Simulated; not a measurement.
Results of a calculation; reference values are marked as such.
Question: The mean radii <r> (bohr) of the occupied orbitals of an atom or ion are listed with their occupations. Code: a radial shooting solver on a logarithmic mesh with Libxc functionals. Model: scalar-relativistic Kohn-Sham, PBE, spin-polarised, spherical densities, point nucleus.

orbital  occ.      <r>
1s up       1  0.01176
1s down     1  0.01176
2s up       1  0.04938
2s down     1  0.04938
2p up       3  0.04751
2p down     3  0.04751
3s up       1   0.1278
3s down     1   0.1278
3p up       3   0.1346
3p down     3   0.1346
3d up       5   0.1231
3d down     5   0.1231
4s up       1   0.2738
4s down     1   0.2738
4p up       3   0.2994
4p down     3   0.2994
4d up       5   0.3088
4d down     5   0.3088
4f up       7   0.2969
4f down     7   0.2969
5s up       1   0.5438
5s down     1   0.5436
5p up       3   0.6081
5p down     3   0.6075
5d up       5   0.6715
5d down     5   0.6704
6s up       1   0.9832

Name the element and its charge. Open shells, if any, are filled with parallel spins first.

Answer: Z = 101, mendelevium, charge +22: Md22+ in [Xe] 4f14 5d10 6s1. The 1s radius gives Z: for a bare nucleus <r> = (2 gamma + 1)/(2Z) with gamma = sqrt(1 - (Z/c)^2), 0.01164 bohr for Z = 101, and screening makes it slightly larger (0.01176 here). The occupations add up to 79, and the charge is Z minus that.

The run behind this took 0.33 s of wall time on one thread of Arm Neoverse V2. The host was shared with other jobs.
